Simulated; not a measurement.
Values are calculated unless marked as measured or tabulated.
Br3+, configuration [Ar] 3d10 4s2 4p2.

Code: a radial shooting solver on a logarithmic mesh with Libxc functionals. Model: Dirac Kohn-Sham, LDA (Slater exchange, Perdew-Zunger correlation), spin-unpolarised, spherical densities, finite nucleus; open shells fill j = l - 1/2 first; Fermi nuclear charge, rms radius 4.1629 fm.

Energy parts (Ry):
total: -5201.47863
kinetic: 5332.25153
electron-nucleus: -12481.79313
Hartree: 2123.48100
exchange-correlation: -175.41803

Orbitals (lengths in bohr, moments of r in powers of bohr):
orbital  occ.  eigenvalue (Ry)   <1/r>
1s1/2       2        -979.7518   35.61
2s1/2       2        -129.9690   7.943
2p1/2       2        -117.4380   7.918
2p3/2       4        -113.9527   7.659
3s1/2       2        -20.23700   2.604
3p1/2       2        -15.87615   2.490
3p3/2       4        -15.37214   2.427
3d3/2       4         -7.77254   2.169
3d5/2       6         -7.69215   2.153
4s1/2       2         -3.99479  0.8642
4p1/2       2         -2.98021  0.7560
4p3/2       0         -2.92531  0.7427
4d3/2       0         -1.54570  0.5242
4d5/2       0         -1.54047  0.5224
5s1/2       0         -1.41471  0.3835

The highest occupied level is 4p1/2 at -40.548 eV. For comparison, the ionisation energy in NIST's Atomic Spectra Database is 47.78 eV (measured). In exact Kohn-Sham theory the highest level is minus the ionisation energy, but local and semilocal functionals leave it too shallow, through self-interaction and a potential that decays too fast; potentials with the right tail come closer. The density falls to 0.001 e/bohr^3 at r = 3.27 bohr.

Beside tabulated values, note that spin-unpolarised runs miss the spin-polarisation part of the exchange energy of open shells.

Cost: the run behind this needed 0.1 s of wall time on one thread of Arm Neoverse V2. The host was shared with other jobs, which can slow a run.
